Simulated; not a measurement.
The numbers below are computed, except where a source is named.
Sr+, configuration [Kr] 5s1 (the NIST ground configuration). Code: a radial shooting solver on a logarithmic mesh with Libxc functionals. Model: Dirac Kohn-Sham, LDA (Slater exchange, Perdew-Wang correlation), spin-unpolarised, spherical densities, point nucleus.

Radial electron density D(r) = 4 pi r^2 rho(r):

r (bohr),D(r) (e/bohr)
0.002027,2.104
0.00236,2.747
0.002725,3.523
0.003147,4.500
0.003635,5.718
0.004198,7.225
0.004848,9.070
0.005644,11.43
0.006518,14.11
0.007527,17.24
0.008693,20.82
0.01004,24.80
0.01159,29.09
0.0135,33.77
0.01559,38.09
0.018,41.99
0.02079,45.12
0.02401,47.13
0.02773,47.79
0.03203,47.06
0.03728,45.05
0.04306,42.61
0.04973,40.54
0.05743,39.84
0.06632,41.23
0.0766,44.83
0.08917,50.15
0.103,54.93
0.1189,57.40
0.1374,56.08
0.1586,50.90
0.1832,43.52
0.2133,36.55
0.2463,33.51
0.2844,34.70
0.3285,38.38
0.3794,41.19
0.4381,40.24
0.5101,34.38
0.5891,26.01
0.6803,17.77
0.7857,11.85
0.9074,8.831
1.048,7.842
1.21,7.476
1.409,6.668
1.627,5.284
1.879,3.655
2.17,2.238
2.506,1.276
2.894,0.7501
3.37,0.4884
3.891,0.3536
4.494,0.2441
5.19,0.1456
5.994,0.07098
6.923,0.02725
8.059,0.007400
9.307,0.001580
10.75,0.0002413

D(r) has 3 maxima, at r = 0.0275, 0.122, 0.395 bohr, and minima at 0.0565, 0.252 bohr, inside which lie 2.07, 11.03 electrons.

Timing: the run behind this took 0.15 s of wall time on one thread (processor not recorded).
